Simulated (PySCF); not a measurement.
**A survey of ¹⁷O NMR shifts**

PySCF 2.14.0 with density-fitted response routines calculation with PBE0/pcSseg-1 with gauge-including orbitals and structure optimised with GFN2-xTB; one conformer, non-relativistic Hamiltonian, fast rotation and ring inversion assumed for equivalent nuclei, in vacuum.

Shieldings were converted by a linear fit to measured shifts: ¹⁷O (scatter 10.7 ppm rms, 12.2 ppm with the 3 outliers that the fit left out vs liquid water, solution or neat liquid). Occasional misses reach two or three times the rms, and more in compound classes unlike the fitted ones.

(1) Give the ¹⁷O shifts of `NC(=O)[C@@H]1CC(=O)CO1`, `O=S(=O)(Cl)[C@@H](F)C(F)F`, `C=COC(=O)CC(N)=O`, `C[Si@@H](P)[Si@H](P)O[SiH3]`, `O=Cc1ccc(S(=O)(=O)Cl)s1`.

(2) Match the shifts 554.1, 429.4, -30.8 ppm to `COCP1CCSCC1`, `C=CNC(=O)[SiH2]N`, `C#CC(=O)/C(Cl)=C/[SiH2]C`.

Answers

(1) 
```
                                                                compound                     environment  δ (ppm)
          [NH2:1][C:2](=[O:3])[C@@H:4]1[CH2:5][C:6](=[O:7])[CH2:8][O:9]1               O7: ketone oxygen    553.3
          [NH2:1][C:2](=[O:3])[C@@H:4]1[CH2:5][C:6](=[O:7])[CH2:8][O:9]1  O3: amide-type carbonyl oxygen    334.6
          [NH2:1][C:2](=[O:3])[C@@H:4]1[CH2:5][C:6](=[O:7])[CH2:8][O:9]1                O9: ether oxygen      2.8
            [O:1]=[S:2](=[O:3])([Cl:4])[C@@H:5]([F:6])[CH:7]([F:8])[F:9]                  O3: S=O oxygen    226.6
            [O:1]=[S:2](=[O:3])([Cl:4])[C@@H:5]([F:6])[CH:7]([F:8])[F:9]                  O1: S=O oxygen    220.8
             [CH2:1]=[CH:2][O:3][C:4](=[O:5])[CH2:6][C:7]([NH2:8])=[O:9]  O9: amide-type carbonyl oxygen    358.4
             [CH2:1]=[CH:2][O:3][C:4](=[O:5])[CH2:6][C:7]([NH2:8])=[O:9]       O5: ester carbonyl oxygen    337.7
             [CH2:1]=[CH:2][O:3][C:4](=[O:5])[CH2:6][C:7]([NH2:8])=[O:9]         O3: ester alkoxy oxygen    205.2
                                             C[Si@@H](P)[Si@H](P)O[SiH3]           oxygen bonded to 2 Si    -35.6
[O:1]=[CH:2][c:3]1[cH:4][cH:5][c:6]([S:7](=[O:8])(=[O:9])[Cl:10])[s:11]1             O1: aldehyde oxygen    573.3
[O:1]=[CH:2][c:3]1[cH:4][cH:5][c:6]([S:7](=[O:8])(=[O:9])[Cl:10])[s:11]1           O8/9: S=O oxygen (×2)    235.6
```

(2) 554.1: C#CC(=O)/C(Cl)=C/[SiH2]C (ketone oxygen); 429.4: C=CNC(=O)[SiH2]N (amide-type carbonyl oxygen); -30.8: COCP1CCSCC1 (ether oxygen).

In solution the two oxygens of a carboxylic acid give one averaged line by proton exchange, and hydrogen bonding shields acid and N–H amide carbonyl oxygens by tens of ppm; neither is in these numbers.

Timing: 8 timed runs behind this (PBE0/pcSseg-1 NMR shielding; inputs of 11 to 22 atoms) took 25 s to 2.1 min of wall time each (median 52 s), on one thread of various Arm Neoverse and Intel Xeon processors (where recorded). Some hosts were shared with other jobs, which can slow a run.
